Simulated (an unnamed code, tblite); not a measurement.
Cost and result up the ladder for In₁₁P₁₂H₃₂⁺, a nanocrystal cut from zinc blende InP (hydrogen-capped) (55 atoms). The state is a singlet with charge 1. Geometry: PBE-D4/def2-SVP.

```xyz
55

In    4.023   -3.492    0.496
In    4.303    3.342    0.234
In    0.260    3.343   -3.072
In    0.308   -4.361   -1.893
In   -1.825   -0.558   -3.851
In    1.612   -0.331   -1.342
In    1.296   -0.535    3.143
In   -0.394    2.468    0.818
In   -1.952   -1.142    0.383
In   -4.045    2.162   -0.981
In   -3.677    1.222    4.145
P     3.813    1.004   -0.986
P     2.286   -2.810   -1.414
P     2.375   -2.854    2.483
P     0.357    0.690   -3.317
P     1.834    3.758    1.197
P    -1.646    3.243   -1.235
P    -0.994   -3.085   -3.780
P    -1.351   -3.671    0.037
P    -3.163   -0.263   -1.668
P     0.256    0.003    0.786
P    -1.795    2.746    3.008
P    -3.421   -0.899    2.500
H     4.162   -5.216    0.464
H     5.196   -2.213    0.469
H     5.205    2.881    1.632
H     4.474    4.477   -1.050
H    -0.337    3.998   -4.554
H     1.696    3.693   -2.138
H     0.460   -6.068   -2.109
H    -2.649   -0.277   -5.345
H     2.609    0.588    3.327
H    -0.079   -0.819    4.173
H    -5.125    2.737   -2.198
H    -4.237    1.982    0.750
H    -5.179    1.927    3.685
H    -2.937    0.659    5.599
H     4.417    1.046   -2.283
H     4.673    0.012   -0.412
H     3.010   -2.921   -2.648
H     3.007   -3.356    3.665
H     1.307   -3.808    2.460
H     1.203    0.379   -4.432
H     1.490    5.123    0.939
H     1.938    3.859    2.621
H    -1.843    4.615   -0.860
H    -0.177   -3.255   -4.944
H    -2.068   -3.937   -4.197
H    -2.548   -4.445   -0.084
H    -0.889   -4.209    1.279
H    -4.294   -1.137   -1.789
H    -0.813    3.018    4.014
H    -2.330    4.071    2.916
H    -3.080   -2.051    3.279
H    -4.719   -1.333    2.080
```

The unnamed code on 5 threads of AMD EPYC 7R13 on a shared host and a share (37 GiB) of an NVIDIA H100 80GB HBM3; xTB runs through tblite. Times are rough, summed over both states, and most runs start from the orbitals of an earlier one. PBE0-D4/def2-SVP serves as the yardstick here, not as an exact answer. The other state is a triplet.

In the def2 sets In takes a core potential; there is no spin–orbit coupling. The xTB rows come from tblite. Single mean-field runs in def2-SVP are fitted with def2-universal-jkfit. HOMO above LUMO, or a gap near zero within one spin, warns that the state may not be the lowest or that an electron is smeared out.

xTB has no spin-polarisation term.

| level | functions | wall time | vertical triplet (eV) | difference from PBE0-D4/def2-SVP (eV) | remarks |
| --- | --- | --- | --- | --- | --- |
| GFN2-xTB | 239 | – | 2.79 | -1.47 | – |
| GFN1-xTB | 271 | – | 2.88 | -1.38 | – |
| PBE-D4/def2-SVP | 662 | 30 s | 3.48 | -0.77 | gap within one spin near zero (triplet) |
| PBE0-D4/def2-SVP | 662 | 50 s | 4.26 | 0.00 | – |
